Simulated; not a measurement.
F III, configuration [He] 2s2 2p3.

Method: scalar-relativistic Kohn-Sham, XLYP, spin-polarised, spherical densities, finite nucleus; open shells are filled with parallel spins first; Fermi nuclear charge, rms radius 2.8976 fm; computed with a radial shooting solver on a logarithmic mesh with Libxc functionals.

Energy parts (eV):
part                     energy
total                 -2665.650
kinetic                2666.053
electron-nucleus      -6102.986
Hartree                1028.706
exchange-correlation   -257.422

Orbitals (lengths in bohr, moments of r in powers of bohr; <r^-3> diverges for s and p1/2):
orbital  occ.  eigenvalue (eV)  <r^-3>
1s up       1        -711.6208       -
1s down     1        -708.9097       -
2s up       1         -70.2059       -
2s down     1         -63.6024       -
2p up       3         -51.4589   10.81

The highest occupied level is 2p up at -51.459 eV. The density falls to 0.001 e/bohr^3 at r = 2.46 bohr. For comparison, the ionisation energy in NIST's Atomic Spectra Database is 62.708 eV (semi-empirical). In exact Kohn-Sham theory the highest level is minus the ionisation energy, but local and semilocal functionals leave it too shallow, through self-interaction and a potential that decays too fast; potentials with the right tail come closer. Summed over all electrons, <r^2> = 5.044 bohr^2, which gives a Langevin (diamagnetic) susceptibility term of -3.99 x 10^-6 cm^3/mol.

Empty levels of this run are not shown, since the potential may be unsettled where no density lies.

Run time: the run behind this took 0.26 s (wall time) on one thread (processor not recorded).
